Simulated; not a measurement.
The structure below was handed to an optimiser as a first guess. HfF2(OH)2, start shape: seesaw, trans F/F.

```xyz
7

Hf    -0.3694    -0.6398     0.0000
F     -0.3694    -0.6398     2.2917
F     -0.3694    -0.6398    -2.2917
O      2.0112    -0.6398     0.0000
H      2.4212    -0.6398     0.8791
O     -1.5597     1.4219     0.0000
H     -1.7646     1.7769    -0.8791
```
Charge 0, spin multiplicity 1.

Calculation: B3LYP (VWN5)/def2-TZVP with def2 ECPs, restricted as run.

After 14 energy evaluations the energy has fallen by 601.3 kJ/mol and the intended bonds are there, in a shape that is tetrahedral. The end point (C2v): minimum.

Final distances Hf1–F2 1.927 Å, Hf1–F3 1.927 Å, Hf1–O4 1.923 Å, Hf1–O6 1.923 Å; angles at Hf1 108, 109, 109, 109, 109, 112°.

Spin–orbit coupling is left out, which matters for heavy atoms. Bonds are judged by distance (1.2 times the sum of covalent radii, 1.32 for bridging hydrogen, 1.5 where pieces are held stiffly; atoms across a flat four-ring of two O, N, S or halogen bridges, and doubly bridged s-block atoms, are not joined).
